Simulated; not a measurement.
Bh III, 105 electrons, occupied as [Rn] 5f14 6d4 7s1. Method: Dirac Kohn-Sham, PBE, spin-unpolarised, spherical densities, point nucleus; open shells fill j = l - 1/2 first; computed with a radial shooting solver on a logarithmic mesh with Libxc functionals.

Unscreened Slater integrals over Kohn-Sham orbitals (cm^-1). Large and small components are both included. Empty in this configuration: 6d5/2.

integral,value
"F0(6d3/2,6d3/2)",103210
"F2(6d3/2,6d3/2)",54755
"F0(6d3/2,7s1/2)",85304
"G2(6d3/2,7s1/2)",30207
"F0(6d3/2,5f7/2)",128920
"F2(6d3/2,5f7/2)",39421
"G3(6d3/2,5f7/2)",13871
"G5(6d3/2,5f7/2)",10827
"F0(6d3/2,5f5/2)",129330
"F2(6d3/2,5f5/2)",38441
"G1(6d3/2,5f5/2)",15391
"G3(6d3/2,5f5/2)",12916
"F0(6d3/2,6d5/2)",99942
"F2(6d3/2,6d5/2)",52841
"G2(6d3/2,6d5/2)",52622
"G4(6d3/2,6d5/2)",35043
"F0(7s1/2,7s1/2)",76295
"F0(7s1/2,5f7/2)",96691
"G3(7s1/2,5f7/2)",4721.1
"F0(7s1/2,5f5/2)",96898
"G3(7s1/2,5f5/2)",4535.3
"F0(7s1/2,6d5/2)",83725
"G2(7s1/2,6d5/2)",33076
"F0(5f7/2,5f7/2)",235530
"F2(5f7/2,5f7/2)",118770
"F4(5f7/2,5f7/2)",78537
"F6(5f7/2,5f7/2)",58090
"F0(5f7/2,5f5/2)",238580
"F2(5f7/2,5f5/2)",120290
"F4(5f7/2,5f5/2)",79570
"G2(5f7/2,5f5/2)",119990
"G4(5f7/2,5f5/2)",79406
"G6(5f7/2,5f5/2)",58754
"F0(5f7/2,6d5/2)",122060
"F2(5f7/2,6d5/2)",34934
"F4(5f7/2,6d5/2)",17208
"G1(5f7/2,6d5/2)",13424
"G3(5f7/2,6d5/2)",11367
"G5(5f7/2,6d5/2)",8954.5
"F0(5f5/2,5f5/2)",241750
"F2(5f5/2,5f5/2)",121990
"F4(5f5/2,5f5/2)",80754
"F0(5f5/2,6d5/2)",122410
"F2(5f5/2,6d5/2)",34016
"F4(5f5/2,6d5/2)",16508
"G1(5f5/2,6d5/2)",12193
"G3(5f5/2,6d5/2)",10561
"G5(5f5/2,6d5/2)",8381.5
"F0(6d5/2,6d5/2)",97017
"F2(6d5/2,6d5/2)",51436
"F4(6d5/2,6d5/2)",34215

The calculation behind this needed 0.22 s of wall time on one thread (processor not recorded).
